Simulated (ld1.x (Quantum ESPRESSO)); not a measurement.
**PBE TM dataset for samarium, scalar-relativistic all-electron reference.**

Input for ld1.x (Quantum ESPRESSO) 7.5:

```
&input
   title='Sm', zed=62., rel=1, dft='PBE', iswitch=3,
   config='[Xe] 4f6 5d0 6s2 6p0',
   nld=4, rlderiv=3.85, eminld=-2.0, emaxld=5.0, deld=0.02
 /
 &inputp
   pseudotype=2, tm=.true., lloc=0,
   nlcc=.false.,
   file_pseudopw='Sm.UPF', file_wfcaegen='ae.wfc', file_wfcncgen='nc.wfc', file_beta='beta', file_chi='chi'
 /
4
6P  2  1   0.00   0.00  3.20  3.20  0.0
5D  3  2   0.00   0.00  3.00  3.00  0.0
4F  4  3   6.00   0.00  1.60  1.60  0.0
6S  1  0   2.00   0.00  3.55  3.55  0.0
 &test
   configts(1)='4f6 5d0 6s2 6p0'
 /
```

Command:

```bash
ld1.x < Sm.in > Sm.out
```

Resulting log (shortened: banner, matrices, multipoles, cross overlaps and the repeated all-electron block are left out):

```
[... start of the log left out ...]
     s(4P/4P) =  1.000000  <r> =   0.6132  <r2> =    0.4276  r(max) =   0.5615
     s(3D/3D) =  1.000000  <r> =   0.2310  <r2> =    0.0627  r(max) =   0.1869
     s(5S/5S) =  1.000000  <r> =   1.4099  <r2> =    2.2375  r(max) =   1.2654
     s(5P/5P) =  1.000000  <r> =   1.6611  <r2> =    3.1415  r(max) =   1.4339
     s(4D/4D) =  1.000000  <r> =   0.6707  <r2> =    0.5221  r(max) =   0.5903
     s(4F/4F) =  1.000000  <r> =   1.0194  <r2> =    1.4728  r(max) =   0.6129
     s(5D/5D) =  1.000000  <r> =   3.3473  <r2> =   14.1568  r(max) =   2.1660
     s(6S/6S) =  1.000000  <r> =   4.3206  <r2> =   21.2266  r(max) =   3.6615
     s(6P/6P) =  1.000000  <r> =   6.0658  <r2> =   42.3694  r(max) =   4.9425

     ------------------------ End of All-electron run ------------------------

     --------------------- Generating NC pseudopotential ---------------------

      Generating local pot.: lloc=0, matching radius rcloc =   3.5500

      Wfc   6P  rcut= 3.231  Using Troullier-Martins method

      Wfc   5D  rcut= 2.998  Using Troullier-Martins method

      Wfc   4F  rcut= 1.605  Using Troullier-Martins method

     ------------------- End of pseudopotential generation -------------------

     Computing logarithmic derivative in   3.87341

       Warning: n=4, l=3 expected 0 nodes, found 1
       Setting wfc to zero for this iteration
       (This warning will only be printed once per wavefunction)

 %%%%%%%%%%%%%%%%%%%%%%%%%%%%%%%%%%%%%%%%%%%%%%%%%%%%%%%%%%%%%%%%%%%%%%%%%%%%%%
     Error in routine run_pseudo (1):
     Errors in PS-KS equation
 %%%%%%%%%%%%%%%%%%%%%%%%%%%%%%%%%%%%%%%%%%%%%%%%%%%%%%%%%%%%%%%%%%%%%%%%%%%%%%

     stopping ...
```

The run stopped because the pseudo-atom solver did not find the valence states with the expected number of nodes, which is the usual sign of a ghost state.

The run took about 0.45 s on one core of a shared server CPU.
